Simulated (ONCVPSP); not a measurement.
# LDA (Perdew-Wang 92) ONCV dataset for ytterbium, scalar-relativistic all-electron reference.

Input for ONCVPSP 4.0.1:

```
# ATOM AND REFERENCE CONFIGURATION
# atsym  z   nc   nv     iexc    psfile
  Yb 70.00    9    4  -001012      upf
#
#   n    l    f
    1    0    2.00
    2    0    2.00
    2    1    6.00
    3    0    2.00
    3    1    6.00
    3    2   10.00
    4    0    2.00
    4    1    6.00
    4    2   10.00
    4    3   14.00
    5    0    2.00
    5    1    6.00
    6    0    2.00
#
# PSEUDOPOTENTIAL AND OPTIMIZATION
# lmax
    3
#
#   l,   rc,      ep,       ncon, nbas, qcut
    0    1.80    0.00    4    8    5.40
    1    1.45    0.00    4    9    5.60
    2    1.65    0.08    3    7    6.20
    3    0.75    0.00    4    9   23.70
#
# LOCAL POTENTIAL
# lloc, lpopt,  rc(5),   dvloc0
    4    5    0.50    0.00
#
# VANDERBILT-KLEINMAN-BYLANDER PROJECTORs
# l, nproj, debl
    0    2    3.70
    1    2    3.00
    2    2    1.40
    3    3    2.20
#
# MODEL CORE CHARGE
# icmod, fcfact, rcfact
    0    0.00    0.00
#
# LOG DERIVATIVE ANALYSIS
# epsh1, epsh2, depsh
   -4.00    5.00    0.02
#
# OUTPUT GRID
# rlmax, drl
    6.00    0.01
#
# TEST CONFIGURATIONS
# ncnf
    4
# nvcnf
#   n    l    f
    4
    4    3   14.00
    5    0    2.00
    5    1    6.00
    6    0    1.00
#
    4
    4    3   14.00
    5    0    2.00
    5    1    6.00
    6    0    0.00
#
    4
    4    3   13.00
    5    0    2.00
    5    1    6.00
    6    0    0.00
#
    5
    4    3   14.00
    5    0    2.00
    5    1    6.00
    6    0    0.00
    5    2    1.00
#
```

Command:

```bash
oncvpsp.x < Yb.dat > Yb.out
```

The program printed (shortened: citation, most of the input echo, consistency checks and plot data are left out):

```
ONCVPSP  (Optimized Norm-Conservinng Vanderbilt PSeudopotential)
scalar-relativistic version 4.0.1

LXC   Exchange
LXC     Slater exchange (LDA)
LXC     [1] P. A. M. Dirac,  Math. Proc. Cambridge Philos. Soc. 26, 376 (1930)
LXC   Correlation
LXC     Perdew & Wang (LDA)

sratom123: lschfb convergence ERROR n,l,iter=   4   3   2
```

The run stopped because the all-electron bound-state solver failed for one shell.

The run took about 0.04 s on one core of a shared server CPU.
